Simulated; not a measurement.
A barrier at the coupled-cluster level

Start structure (C$_{2}$H$_{7}$ClSi, closed shell), relaxed at PBE0-D4/def2-TZVP:

```
11
angstrom
Si -0.7258 1.2075 -0.1362
C 0.6946 0.0026 -0.0615
C 0.2299 -1.4255 0.2161
H -0.2977 -1.4987 1.1707
H -1.6721 0.8550 -1.2247
H -1.4601 1.2523 1.1534
Cl -0.0242 3.1090 -0.5162
H 1.3903 0.3429 0.7123
H 1.2389 0.0574 -1.0097
H 1.0751 -2.1164 0.2571
H -0.4486 -1.7860 -0.5615
```

The step: C₂H₇ClSi (CC[SiH2]Cl) → SiH₃Cl ([SiH3][Cl]) + C₂H₄ (C=C); bonds formed: Si1–H4; bonds broken: Si1–C2, C3–H4. Program: an electronic-structure code. Basis: def2-TZVPP and def2-QZVPP. Cores are frozen in the correlated methods. Extrapolation: Hartree–Fock as exp(−7.88 √X), correlation as X^−2.97. Energies below are by CCSD(T) at an estimated basis limit (MP2 extrapolated from triple and quadruple zeta, plus CCSD(T) − MP2 in triple zeta).

Question: What are the electronic barrier and the energy of the step, from the start structure to the end structure? (To be estimated.)

Answer: By the calculation: Barrier 74.65 kcal/mol; step energy 32.35 kcal/mol (uphill); reverse barrier, their difference, 42.30 kcal/mol. Barrier and step energy count from the start structure, the reverse barrier from the end structure.

The saddle point: One imaginary mode of 955i cm⁻¹.
| pair | start (Å) | saddle (Å) | end (Å) |
| --- | --- | --- | --- |
| Si1–H4 | 3.04 | 1.59 | 1.48 |
| Si1–C2 | 1.86 | 2.16 | 3.41 |
| C3–H4 | 1.09 | 1.60 | 2.97 |

Zero-point energy (harmonic, PBE0-D4): ZPE is 52.79 kcal/mol at the start and 50.28 kcal/mol at the saddle, so the barrier goes from 74.65 to 72.14 kcal/mol.

No T1 diagnostic of these runs exceeds 0.015. The end structure is not quite a true minimum (one mode of 34i cm⁻¹).

Labels in which every atom is bracketed show which atoms are joined, not bond orders.

For scale, one of the runs: CCSD(T)/def2-TZVPP, 244 basis functions, launched by `dft run in.yaml --threads 4 --pin off --events-out ev --progress --plain --max-ram 9574MiB`. Hardware: 4 CPU threads of an Arm Neoverse V2, shared host. Wall time 86 s; peak host memory 4.6 GiB.
